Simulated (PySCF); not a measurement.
Compound: WCp(NO)2(CN), C₆H₅N₃O₂W (singlet state).
Z-matrix (Å and degrees, PBE0-D3(BJ)/def2-SVP geometry), rows numbered from 1:
```
W 
C   1  2.3954
C   2  1.4199  1   73.60
C   3  1.4176  1   72.27  2   117.08
C   4  1.4280  1   70.98  3   115.99
C   5  1.4222  1   72.41  4   115.27
H   2  1.0891  1  121.17  3   122.52
H   3  1.0891  1  119.84  2  -121.21
H   4  1.0894  1  121.20  3  -122.44
H   5  1.0895  1  120.19  4  -122.85
H   6  1.0895  1  120.08  2   122.68
N   1  1.8293  2  104.04  3  -160.45
O  12  1.1607  1  173.45  2   -44.31
N   1  1.8295  2  156.21  3    69.72
O  14  1.1606  1  173.21  2    13.14
C   1  2.0970  2   98.23  3   -60.75
N  16  1.1652  1  175.72  2    28.35
```

The calculation used PBE0-D3(BJ)/def2-SVP geometry optimisation, gas phase, def2 core potentials past Kr (PySCF 2.14.0).

Take the most abundant isotopes and a rigid rotor. The values belong to one conformer.

Q: What are A, B and C (cm⁻¹)?

A: Ia = 546.19, Ib = 679.21, Ic = 709.51 u·Å²; 505379 MHz·u·Å²/I gives 925.3, 744.1 and 712.3 MHz, that is A = 0.03086, B = 0.02482, C = 0.02376 cm⁻¹.

Q: What kind of rotor is it?

A: An asymmetric top. Ray's parameter κ = (2B − A − C)/(A − C) = -0.702; −1 is the prolate and +1 the oblate limit.

Q: What does the inertial defect say?

A: Not planar: Δ = Ic − Ia − Ib = -515.89 u·Å². For a rigid frame Δ = −2 Σ m c², so Σ m c² = 257.94 u·Å² lies off the ab plane: 13.31 from hydrogen and 244.63 from heavier atoms. The atom farthest from that plane is 2.21 Å away.

Q: Give the other two planar moments, Paa and Pbb, and the rms extents of the mass along the axes.

A: Paa = Σ m a² = (Ib + Ic − Ia)/2 = 421.26 and Pbb = Σ m b² = (Ia + Ic − Ib)/2 = 288.25 u·Å². With the mass M = 334.99 u, the rms extents √(P/M) along a, b and c are 1.12, 0.93, 0.88 Å.

Q: Give the coordinates in the principal-axis frame, origin at the centre of mass.

A: The sense of each axis is arbitrary; atoms in the order of the calculation.
```
atom  mass (u)   a (Å)   b (Å)   c (Å)
  W1   183.951   0.080   0.020   0.002
  C2    12.000  -2.022  -0.120   1.141
  C3    12.000  -2.165  -0.868  -0.057
  C4    12.000  -2.020   0.012  -1.159
  C5    12.000  -1.779   1.321  -0.642
  C6    12.000  -1.783   1.239   0.778
  H7     1.008  -2.090  -0.515   2.154
  H8     1.008  -2.321  -1.944  -0.117
  H9     1.008  -2.082  -0.265  -2.211
 H10     1.008  -1.637   2.227  -1.230
 H11     1.008  -1.642   2.070   1.468
 N12    14.003   1.263   0.505   1.311
 O13    15.995   1.922   0.900   2.180
 N14    14.003   1.240   0.542  -1.313
 O15    15.995   1.880   0.964  -2.185
 C16    12.000   0.541  -2.025  -0.029
 N17    14.003   0.712  -3.178  -0.046
```

Q: Where do the levels up to J = 3 lie, in K?

A: Above 0(0,0), as E/k:
J = 1: 1(0,1) 0.070, 1(1,1) 0.079, 1(1,0) 0.080
J = 2: 2(0,2) 0.210, 2(1,2) 0.217, 2(1,1) 0.221, 2(2,1) 0.248, 2(2,0) 0.248
J = 3: 3(0,3) 0.418, 3(1,3) 0.424, 3(1,2) 0.433, 3(2,2) 0.457, 3(2,1) 0.458, 3(3,1) 0.505, 3(3,0) 0.505
Those of J = 1 are B + C, A + C and A + B.

Q: Predict some low-J microwave lines.

A: The dipole components are |μa| = 4.73 D, |μb| = 4.90 D, |μc| = 0.09 D. Intensities carry the squares of the components, which stand as 0.93 : 1.00 : 0.00 (a : b : c). Some lines, for components of 0.1 D or more:

```json
{"type": "a", "branch": "Q", "J(Ka,Kc)": "5(1,4) ← 5(1,5)", "MHz": "469", "lower level (cm⁻¹)": "0.727"}
{"type": "b", "branch": "Q", "J(Ka,Kc)": "5(2,3) ← 5(1,4)", "MHz": "490", "lower level (cm⁻¹)": "0.742"}
{"type": "b", "branch": "Q", "J(Ka,Kc)": "2(2,0) ← 2(1,1)", "MHz": "547", "lower level (cm⁻¹)": "0.154"}
{"type": "b", "branch": "Q", "J(Ka,Kc)": "2(2,1) ← 2(1,2)", "MHz": "639", "lower level (cm⁻¹)": "0.151"}
{"type": "b", "branch": "Q", "J(Ka,Kc)": "4(3,1) ← 4(2,2)", "MHz": "946", "lower level (cm⁻¹)": "0.514"}
{"type": "b", "branch": "Q", "J(Ka,Kc)": "3(3,0) ← 3(2,1)", "MHz": "969", "lower level (cm⁻¹)": "0.318"}
{"type": "b", "branch": "R", "J(Ka,Kc)": "1(1,1) ← 0(0,0)", "MHz": "1638", "lower level (cm⁻¹)": "0.000"}
{"type": "b", "branch": "Q", "J(Ka,Kc)": "5(5,1) ← 5(4,2)", "MHz": "1766", "lower level (cm⁻¹)": "0.834"}
{"type": "a", "branch": "R", "J(Ka,Kc)": "2(1,2) ← 1(1,1)", "MHz": "2881", "lower level (cm⁻¹)": "0.055"}
{"type": "b", "branch": "R", "J(Ka,Kc)": "2(2,0) ← 1(1,1)", "MHz": "3524", "lower level (cm⁻¹)": "0.055"}
{"type": "a", "branch": "R", "J(Ka,Kc)": "3(2,2) ← 2(2,1)", "MHz": "4369", "lower level (cm⁻¹)": "0.172"}
{"type": "b", "branch": "R", "J(Ka,Kc)": "5(3,2) ← 4(4,1)", "MHz": "5927", "lower level (cm⁻¹)": "0.591"}
{"type": "b", "branch": "R", "J(Ka,Kc)": "4(2,3) ← 3(1,2)", "MHz": "6321", "lower level (cm⁻¹)": "0.301"}
{"type": "b", "branch": "R", "J(Ka,Kc)": "5(2,3) ← 4(3,2)", "MHz": "6394", "lower level (cm⁻¹)": "0.545"}
{"type": "b", "branch": "R", "J(Ka,Kc)": "4(3,2) ← 3(2,1)", "MHz": "6801", "lower level (cm⁻¹)": "0.318"}
{"type": "b", "branch": "R", "J(Ka,Kc)": "5(1,4) ← 4(2,3)", "MHz": "6901", "lower level (cm⁻¹)": "0.512"}
{"type": "b", "branch": "R", "J(Ka,Kc)": "5(0,5) ← 4(1,4)", "MHz": "7135", "lower level (cm⁻¹)": "0.487"}
{"type": "a", "branch": "R", "J(Ka,Kc)": "5(1,5) ← 4(1,4)", "MHz": "7188", "lower level (cm⁻¹)": "0.487"}
{"type": "b", "branch": "R", "J(Ka,Kc)": "4(4,0) ← 3(3,1)", "MHz": "7206", "lower level (cm⁻¹)": "0.351"}
{"type": "a", "branch": "R", "J(Ka,Kc)": "5(2,4) ← 4(2,3)", "MHz": "7273", "lower level (cm⁻¹)": "0.512"}
{"type": "a", "branch": "R", "J(Ka,Kc)": "5(3,3) ← 4(3,2)", "MHz": "7292", "lower level (cm⁻¹)": "0.545"}
{"type": "a", "branch": "R", "J(Ka,Kc)": "5(1,4) ← 4(1,3)", "MHz": "7341", "lower level (cm⁻¹)": "0.497"}
{"type": "b", "branch": "R", "J(Ka,Kc)": "5(2,3) ← 4(1,4)", "MHz": "8148", "lower level (cm⁻¹)": "0.487"}
{"type": "b", "branch": "R", "J(Ka,Kc)": "5(3,3) ← 4(2,2)", "MHz": "8236", "lower level (cm⁻¹)": "0.514"}
{"type": "b", "branch": "R", "J(Ka,Kc)": "5(3,2) ← 4(2,3)", "MHz": "8298", "lower level (cm⁻¹)": "0.512"}
{"type": "b", "branch": "R", "J(Ka,Kc)": "5(4,1) ← 4(3,2)", "MHz": "8664", "lower level (cm⁻¹)": "0.545"}
{"type": "b", "branch": "R", "J(Ka,Kc)": "5(5,0) ← 4(4,1)", "MHz": "9056", "lower level (cm⁻¹)": "0.591"}
```

No frequency check. No vibrational averaging or centrifugal distortion is included, and the geometry carries the error of its method. Quadrupole hyperfine structure (14N) is left out.

Timing: the PBE0-D3(BJ)/def2-SVP geometry optimisation behind this (17 atoms in its input) took 9.3 min of wall time on one thread of Arm Neoverse V2, with a peak memory of 1 GiB. The host was shared with other jobs, which can slow a run.
